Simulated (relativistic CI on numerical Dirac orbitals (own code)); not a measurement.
## U⁴⁺: 6p photoemission

Computed with this model: Dirac-Coulomb-Breit CI, KLI orbitals optimised for each configuration, model QED, multiplet model of photoemission in the sudden approximation, unscaled Slater integrals; configurations [Rn] 5f2 → [Xe] 4f14 5d10 5f2 6s2 6p5; 300 K; Lorentzian 0.56 eV and Gaussian 0.5 eV FWHM. Energies are those of the free ion, without screening or charge transfer. The energies are binding energies and can lie tens of eV above those of solids. S is read from ⟨S²⟩ = S(S + 1).

free ion: ground-state S = 0.94, centroid 63.89 eV. Peaks (eV, height): 60.2 (100), 63.0 (9), 70.4 (55), 72.6 (36).

Strongest unbroadened transitions for free ion:

```tsv
Energy (eV)	Relative strength
58.65	45.3
59.20	32.6
59.85	7.6
60.08	100.0
60.49	10.3
60.57	66.8
61.33	3.9
61.66	20.3
61.90	2.1
62.07	3.7
62.72	2.2
63.10	2.4
63.19	4.1
70.42	83.4
71.58	3.7
72.49	33.0
72.84	27.0
73.42	3.6
```
